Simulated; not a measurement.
Neutral moscovium, 115 electrons, occupied as [Rn] 5f14 6d10 7s2 7p3 (a chosen configuration; the ground configuration is not known).

Calculated with a radial shooting solver on a logarithmic mesh with Libxc functionals: Dirac Kohn-Sham, BLYP, spin-unpolarised, spherical densities, point nucleus; open shells are shared between the two j in proportion to 2j + 1.

Energy parts (eV):
part                       energy
total                 -1393910.15
kinetic                2131913.13
electron-nucleus      -3995099.31
Hartree                 489692.51
exchange-correlation    -20416.49

Orbitals (lengths in bohr, moments of r in powers of bohr; <r^-3> diverges for s and p1/2; r(90%) holds 90 % of the orbital's charge):
| orbital | occ. | eigenvalue (eV) | <1/r> | r(90%) | <r^-3> |
|---|---|---|---|---|---|
| 1s1/2 | 2 | -208216.6 | 209.4 | 0.0177 | - |
| 2s1/2 | 2 | -42921.07 | 56.60 | 0.0615 | - |
| 2p1/2 | 2 | -41558.76 | 56.01 | 0.0517 | - |
| 2p3/2 | 4 | -28796.37 | 29.68 | 0.0706 | 82200 |
| 3s1/2 | 2 | -11563.53 | 19.40 | 0.151 | - |
| 3p1/2 | 2 | -10972.06 | 19.15 | 0.144 | - |
| 3p3/2 | 4 | -7867.385 | 12.14 | 0.178 | 22650 |
| 3d3/2 | 4 | -7069.728 | 12.04 | 0.157 | 4111 |
| 3d5/2 | 6 | -6564.285 | 11.09 | 0.166 | 2666 |
| 4s1/2 | 2 | -3350.567 | 8.135 | 0.312 | - |
| 4p1/2 | 2 | -3073.695 | 7.964 | 0.310 | - |
| 4p3/2 | 4 | -2181.041 | 5.595 | 0.373 | 6725 |
| 4d3/2 | 4 | -1790.686 | 5.427 | 0.368 | 1201 |
| 4d5/2 | 6 | -1652.673 | 5.088 | 0.384 | 748.7 |
| 4f5/2 | 6 | -1141.441 | 4.879 | 0.365 | 205.5 |
| 4f7/2 | 8 | -1100.478 | 4.754 | 0.372 | 185.0 |
| 5s1/2 | 2 | -896.6117 | 3.736 | 0.602 | - |
| 5p1/2 | 2 | -774.3055 | 3.599 | 0.616 | - |
| 5p3/2 | 4 | -513.5752 | 2.685 | 0.739 | 1958 |
| 5d3/2 | 4 | -347.2890 | 2.486 | 0.790 | 318.9 |
| 5d5/2 | 6 | -311.5580 | 2.346 | 0.826 | 194.6 |
| 5f5/2 | 6 | -113.6988 | 1.996 | 0.973 | 41.07 |
| 5f7/2 | 8 | -105.7748 | 1.943 | 0.997 | 36.35 |
| 6s1/2 | 2 | -176.8027 | 1.677 | 1.21 | - |
| 6p1/2 | 2 | -131.7920 | 1.553 | 1.29 | - |
| 6p3/2 | 4 | -73.6943 | 1.164 | 1.62 | 408.5 |
| 6d3/2 | 4 | -23.8947 | 0.9174 | 2.10 | 45.68 |
| 6d5/2 | 6 | -18.9799 | 0.8501 | 2.26 | 26.01 |
| 7s1/2 | 2 | -18.3190 | 0.6374 | 2.96 | - |
| 7p1/2 | 1 | -8.4259 | 0.5157 | 3.73 | - |
| 7p3/2 | 2 | -3.2215 | 0.3442 | 5.59 | 28.36 |

The highest occupied level is 7p3/2 at -3.222 eV. The density falls to 0.001 e/bohr^3 at r = 4.93 bohr. Summed over all electrons, <r^2> = 97.52 bohr^2, which gives a Langevin (diamagnetic) susceptibility term of -77.2 x 10^-6 cm^3/mol.

Run time: the calculation behind this needed 0.33 s on one thread (processor not recorded).
